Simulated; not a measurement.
Input (PBE0/def2-QZVPP): A basis named .json is the Basis Set Exchange file of that set.

Input:
```yaml
crystal:
  periodic: [false, false, false]
  atoms:
    - {symbol: Sr, position_ang: [-0.00000000, -0.00000000, -0.80322820]}
    - {symbol: Cl, position_ang: [0.00000000, 0.00000000, 1.79545126]}
basis:
  gaussian:
    orbitals: def2-QZVPP.json
hamiltonian:
  xc: {name: PBE0}
magnetization: {spin_polarized: true, initial_magnetization: 1}
```

End of the output:

```
WARN dft: RAYON_NUM_THREADS=1 ignored (pool sized by the plan → 1); use --threads N
Functional definition: PBE0
integrals: 0.04 GiB planned
723 factors; their error is unknown
mean field: 0.52 GiB planned
mean field evaluation 1: about -13355.1466 eV, gradient 1.5e1 eV
mean field evaluation 2: about -13354.1192 eV, gradient 2.2e1 eV
mean field evaluation 4: about -13356.6697 eV, gradient 8.4e-1 eV
mean field evaluation 8: about -13356.6936 eV, gradient 3.3e-2 eV
mean field evaluation 16: about -13356.5599 eV, gradient 1.4e0 eV
mean field -13356.69362152 eV, -490.8494370986 hartree, gradient 8.9e-5 eV, S^2 0.750235; 1 other end points of the search recorded, 0 dependent functions left out
reference -13356.69365463 eV, -490.8494383156 hartree; 14, 13 occupied and 119, 120 virtual orbitals, 723 factors
Total energy: -13356.69365463 eV, -490.8494383156 hartree
```
